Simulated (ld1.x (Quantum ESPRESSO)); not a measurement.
Pseudopotential generation for helium: PAW, PBE, scalar-relativistic.

ld1.x (Quantum ESPRESSO) 7.5 input, shortened:

```
&input
   title='He', zed=2., rel=1, dft='PBE', iswitch=3,
   config='1s1 2p-2'
 /
 &inputp
   pseudotype=3, lpaw=.true., tm=.true., lloc=-2, rcloc=0.55,
   nlcc=.false.,
   which_augfun='PSQ', rmatch_augfun_nc=.true.
 /
3
1S  1  0   1.00   0.00  0.45  0.60  0.0
1S  1  0   0.00  -0.90  0.45  0.60  0.0
2P  2  1  -2.00  -0.15  0.40  0.55  0.0
 &test
   configts(1)='1s1'
 /
```

(1) Is a potential produced?

Results:

(1) No. ld1.x (Quantum ESPRESSO) 7.5 stopped with "compute_chi: chi too large beyond r_c": the function χ = (ε − T − V_loc)φ does not vanish beyond the cutoff radius.

Timing: the calculation behind this lasted 0.05 s of wall time on one thread (processor not recorded).
